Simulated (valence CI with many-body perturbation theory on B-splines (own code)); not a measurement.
Which ion has this spectrum?

A relativistic CI+MBPT calculation for an atom or ion with 6 electrons gives these levels (eV):

```
J  Parity      E     g
0    even      0      
1    even  10665  1.43
2    even  10674  1.07
2     odd  11213  1.41
1     odd  11377  1.09
2    even  21465  1.25
0    even  21584      
2     odd  21862  1.50
3     odd  21898  1.23
0     odd  22055      
2     odd  22088  0.99
1     odd  22091  1.27
1     odd  22095  1.20
2    even  22670  1.25
```

The energies are calculated, and their last digits are not significant.

Task: Which is it?
A. Rg105+
B. Ds104+
C. Cn106+
D. Nh107+

Result: A. Rg105+, ground level (2s^2 2p1/2^2) J=0.

Timing: the calculation behind this took 2.5 min (wall time) on one thread of Intel Xeon Platinum 8488C (Sapphire Rapids). The host was shared with other jobs, which can slow a run.
